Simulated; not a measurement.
Reactions of C3H7FO, SMILES `CC(C)(O)F`.

Computed with an electronic-structure code on PBE0-D4/def2-TZVP structures; ΔE is electronic, products minus reactants. CCSD(T)/CBS is the MP2 limit (def2-TZVPP, def2-QZVPP) plus CCSD(T) − MP2 in def2-TZVPP, frozen cores. This one scheme is used for every species. For Ge outer-core shells are correlated without core-valence functions, which leaves a few kJ/mol of doubt a bond. Scalar relativity is left out up to krypton. Each species was taken in one conformer, which may not be the lowest.

Order these by ΔE at CCSD(T)/CBS, lowest first. (An estimate is asked.)
A. `CC(C)(O)F` + `S[SiH2][GeH3]` → `CS[SiH2][GeH3]` + `CC(O)F`
B. `CC(C)(O)F` + CH₃OH → `COC(C)(O)F` + CH₄
C. `CC(C)(O)F` + `O[Si@@H](Cl)[Si@@H](O)Cl` → `CO[Si@H](Cl)[Si@H](O)Cl` + `CC(O)F`
D. `CC(C)(O)F` + `N[SiH](N)O` → `CN[SiH](N)O` + `CC(O)F`
E. `CC(C)(O)F` + `CC` → `CCC(C)(C)O` + H–F
F. `CC(C)(O)F` + `OCS` → `CSCO` + `CC(O)F`

B (-8.8 kJ/mol), E (+0.3 kJ/mol), F (+10.9 kJ/mol), A (+33.6 kJ/mol), D (+65.2 kJ/mol), C (+74.3 kJ/mol).

Largest T1 diagnostic: 0.012, for `S[SiH2][GeH3]`.

Wall times of runs on species here: PBE0-D4/def2-TZVP vibrational analysis (11 runs), 1.2 s to 4.4 min each. They ran on 2 to 4 threads of various AMD EPYC, Arm Neoverse and Intel Xeon processors (where recorded). Some shared hosts; development build.
